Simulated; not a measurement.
`CSC(=N)BO`. Total charge 0; spin multiplicity 1.

Z-matrix (Å, degrees):
```
C
S 1 1.800
H 1 1.090 2 105.2
H 1 1.088 2 111.7 3 118.0
H 1 1.088 2 111.6 3 -118.0
C 2 1.749 1 104.8 3 179.9
B 6 1.602 2 124.9 1 0.1
N 6 1.277 2 122.0 1 -179.9
O 7 1.335 6 114.4 2 -180.0
H 7 1.193 6 126.0 2 0.0
H 8 1.020 6 114.7 2 -0.0
H 9 0.978 7 107.1 6 0.0
```

Question: Give the diagnostics of a CCSD(T)/def2-TZVPP run (frozen core). (Estimate.)

Answer: The calculation gave: T1 = 0.0148, largest single amplitude 0.044, largest double 0.038, (T) share of the correlation energy 4.4 %, 10 CCSD cycles. The RHF solution is unstable towards an unrestricted one. T1 lies under the customary mark of 0.02 for closed shells.
